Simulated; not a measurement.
All-electron atom: Li in [He] 2s0.5 3d0.5 (fractional occupations, a model configuration). Calculated with a radial shooting solver on a logarithmic mesh with Libxc functionals: Dirac Kohn-Sham, PBE, spin-unpolarised, spherical densities, point nucleus; open shells are shared between the two j in proportion to 2j + 1.

X-ray form factor f0, the Fourier transform of the density (f0(0) = 3):

sin(theta)/lambda (1/angstrom),f0 (electrons)
0.05,2.339
0.1,2.101
0.15,1.893
0.2,1.749
0.25,1.627
0.3,1.506
0.4,1.257
0.5,1.019
0.6,0.813
0.8,0.508
1,0.319
1.25,0.184
1.5,0.111
2,0.045

The calculation behind this took 0.11 s of wall time on one thread (processor not recorded).
